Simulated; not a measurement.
Results of a calculation; reference values are marked as such.
All-electron atom: Db II in [Rn] 5f14 6d2 7s2 (the NIST ground configuration).

Level of theory: Dirac Kohn-Sham, LDA (Slater exchange, Perdew-Wang correlation), spin-unpolarised, spherical densities, point nucleus; open shells are shared between the two j in proportion to 2j + 1; speed of light set to 205.554 atomic units (1.5 times the physical value, a model run) (a radial shooting solver on a logarithmic mesh with Libxc functionals).

Energy parts (eV):
total: -1000447.40
kinetic: 1103218.03
electron-nucleus: -2467483.72
Hartree: 378856.69
exchange-correlation: -15038.41

Orbitals (lengths in bohr, moments of r in powers of bohr):
orbital  occ.  eigenvalue (eV)      <r>       <r^4>
1s1/2       2        -142400.6  0.01306   1.467e-07
2s1/2       2        -26369.56  0.05403  0.00002080
2p1/2       2        -25594.57  0.04456  0.00001227
2p3/2       4        -23074.40  0.04940  0.00001701
3s1/2       2        -6947.863   0.1363   0.0006769
3p1/2       2        -6571.221   0.1282   0.0005720
3p3/2       4        -5978.634   0.1366   0.0007237
3d3/2       4        -5327.489   0.1173   0.0004458
3d5/2       6        -5183.634   0.1200   0.0004806
4s1/2       2        -1893.362   0.2876     0.01228
4p1/2       2        -1713.457   0.2846     0.01221
4p3/2       4        -1549.875   0.3002     0.01502
4d3/2       4        -1236.457   0.2924     0.01458
4d5/2       6        -1199.465   0.2972     0.01551
4f5/2       6        -770.7881   0.2772     0.01337
4f7/2       8        -759.4667   0.2795     0.01378
5s1/2       2        -444.2735   0.5737      0.1883
5p1/2       2        -368.2473   0.5897      0.2156
5p3/2       4        -324.1749   0.6227      0.2682
5d3/2       4        -198.5622   0.6702      0.3857
5d5/2       6        -190.0164   0.6820      0.4142
5f5/2       6         -41.2827   0.8613       1.428
5f7/2       8         -39.6621   0.8718       1.509
6s1/2       2         -71.8278    1.261       4.513
6p1/2       2         -48.9986    1.393       7.061
6p3/2       4         -41.9051    1.496       9.468
6d3/2     0.8         -13.0319    2.149       50.17
6d5/2     1.2         -12.3748    2.213       56.55
7s1/2       2         -11.6838    3.253       206.1

The highest occupied level is 7s1/2 at -11.684 eV. The density falls to 0.001 e/bohr^3 at r = 4.72 bohr.

The calculation behind this took 0.25 s (wall time) on one thread (processor not recorded).
